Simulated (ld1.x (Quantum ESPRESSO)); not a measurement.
Building the PAW potential for arsenic (PBEsol, scalar-relativistic).

| Property | Result |
| --- | --- |
| Element | As |
| Generator | ld1.x (Quantum ESPRESSO) 7.5 |
| Type | PAW |
| Functional | PBEsol |
| Relativity | scalar-relativistic |
| Frozen core | [Ar] 3d10 |
| Valence charge | 5 |
| Reference configuration | 4s2 4p3 |
| Partial waves | 4s (bound): rcut 1.05, rcutus 1.40 bohr; 4s channel at 2.85 Ry: rcut 1.05, rcutus 1.40 bohr; 4p (bound): rcut 1.70, rcutus 1.85 bohr; 4p channel at 1.6 Ry: rcut 1.70, rcutus 1.85 bohr |
| Local potential | all-electron potential smoothed inside 1.15 bohr (lloc = -2) |
| Core correction | Bessel-smoothed model core inside 1.40 bohr |
| Augmentation charge | BESSEL, radius 1.05 bohr |

All-electron outer shells of the reference configuration (PBEsol, scalar-relativistic, ld1.x):

| shell | level (eV) | outermost node (bohr) | outermost maximum (bohr) |
| --- | --- | --- | --- |
| 3p | -133.47 | 0.22 | 0.52 |
| 3d | -40.64 | – | 0.47 |
| 4s | -14.50 | 0.73 | 1.61 |
| 4p | -5.20 | 0.78 | 1.97 |

**Question.** Does the generator finish with these settings?

**Answer.** No. ld1.x (Quantum ESPRESSO) 7.5 stopped with "new_paw_hamiltonian: negative rho": the spherical valence density built from the smooth waves and the augmentation charge turned negative at some radius.

The calculation behind this lasted 0.21 s of wall time on one thread (processor not recorded).
